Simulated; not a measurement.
All-electron atom: Sm4+ in [Kr] 4d10 4f4 5s1 5p6 6p1 (not the ground configuration).

Method: scalar-relativistic Kohn-Sham, PBE, spin-polarised, spherical densities, finite nucleus; open shells are filled with parallel spins first (spin-orbit coupling, left out, can overturn this in heavy ions); Fermi nuclear charge, rms radius 5.0819 fm; computed with a radial shooting solver on a logarithmic mesh with Libxc functionals.

Energy parts (eV):
| part | energy |
|---|---|
| total | -283578.57 |
| kinetic | 303102.61 |
| electron-nucleus | -686909.81 |
| Hartree | 106573.80 |
| exchange-correlation | -6345.17 |

Orbitals (lengths in bohr, moments of r in powers of bohr; r(max) is where P^2 peaks):
orbital,occ.,eigenvalue (eV),r(max),<r^2>
1s up,1,-46732.68,0.01449,0.0007049
1s down,1,-46732.55,0.01449,0.0007049
2s up,1,-7688.167,0.08215,0.01111
2s down,1,-7688.063,0.08216,0.01111
2p up,3,-6865.049,0.06636,0.008919
2p down,3,-6864.944,0.06636,0.008919
3s up,1,-1734.496,0.2337,0.07431
3s down,1,-1732.856,0.2336,0.07422
3p up,3,-1477.136,0.2291,0.07441
3p down,3,-1475.500,0.2290,0.07430
3d up,5,-1128.359,0.1878,0.06283
3d down,5,-1127.080,0.1877,0.06269
4s up,1,-395.1327,0.5387,0.3757
4s down,1,-391.1872,0.5386,0.3755
4p up,3,-310.1650,0.5618,0.4228
4p down,3,-306.2205,0.5617,0.4224
4d up,5,-190.7930,0.5849,0.5078
4d down,5,-186.8082,0.5846,0.5076
5s up,1,-95.0533,1.217,1.944
5s down,0,-91.9292,1.225,1.986
5p up,3,-72.0304,1.348,2.464
5p down,3,-69.4219,1.363,2.531
4f up,4,-61.4535,0.5930,0.8451
4f down,0,-57.5023,0.5934,0.8691
6p up,1,-28.2687,3.091,11.60
6p down,0,-26.6143,3.078,11.42

The highest occupied level is 6p up at -28.269 eV. The configuration is held as typed, so some empty levels lie below it. The electron density at the nucleus is 5.566e+05 e/bohr^3 (large components only). Summed over all electrons, <r^2> = 41.58 bohr^2, which gives a Langevin (diamagnetic) susceptibility term of -32.9 x 10^-6 cm^3/mol.

Time and hardware: the run behind this needed 0.41 s of wall time on one thread (processor not recorded).
